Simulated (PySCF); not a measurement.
From one molecule to another.

First species: Al(OCMe2)F3, C3H6AlF3O.
SMILES: `CC(C)=[O]->[Al]([F])([F])[F]`

Second species: In(NH3)Et3, C6H18InN.
Bonds: In1–N2, In1–C6, In1–C13, In1–C20, C6–C7, C13–C14, C20–C21. Hydrogens: H3, H4, H5 on N2; H8, H9 on C6; H10, H11, H12 on C7; H15, H16 on C13; H17, H18, H19 on C14; H22, H23 on C20; H24, H25, H26 on C21.

Levels: B3LYP/def2-SVPD for HOMO energy, LUMO energy, HOMO–LUMO gap and static isotropic polarisability; TDDFT B3LYP/def2-SVPD for lowest singlet excitation; TDA B3LYP/def2-SVPD for lowest triplet excitation (Tamm–Dancoff). Geometries: PBE0-D3(BJ)/def2-SVP. Each species is one conformer at its optimised geometry, gas phase (atoms past krypton carry core potentials, spin–orbit coupling is left out). Electronic properties by PySCF.

| property | column X | column Y |
| --- | --- | --- |
| HOMO energy | -9.71 eV | -5.81 eV |
| LUMO energy | -2.88 eV | -0.71 eV |
| HOMO–LUMO gap | 6.83 eV | 5.10 eV |
| lowest singlet excitation | 5.12 eV | 4.37 eV |
| lowest triplet excitation (Tamm–Dancoff) | 4.65 eV | 4.29 eV |
| static isotropic polarisability | 60.6 au | 128.3 au |

Q: Which column belongs to which species?

A: Column X is the first species and column Y the second. The first has 14 atoms and 72 electrons, the second 26 and 110.

Q: How does each property change from the first species to the second?

A: HOMO energy +3.90 eV; LUMO energy +2.17 eV; HOMO–LUMO gap -1.73 eV; lowest singlet excitation -0.75 eV; lowest triplet excitation (Tamm–Dancoff) -0.36 eV; static isotropic polarisability +67.7 au.

On the first: No computed singlet falls in the visible range (750 to 380 nm, 1.65 to 3.26 eV); S1 lies 1.86 eV above its blue end. S1 lies 1.71 eV below the HOMO–LUMO gap; its leading configuration is HOMO→LUMO, weight 0.96.

On the second: The principal polarisabilities are 109.9, 137.5 and 137.7 au; their mean is the isotropic value. The polarisability is 19.02 Å³ as a volume (1 au = 0.148185 Å³). Atoms past krypton carry effective core potentials; spin–orbit coupling is left out.

Timing: of two timed runs behind this (TDDFT B3LYP/def2-SVPD; inputs of 14 to 26 atoms), the shorter took 4.2 min of wall time and the longer 6 min, on one thread of AMD EPYC or Arm Neoverse V1. The hosts were shared, so the times are rough.
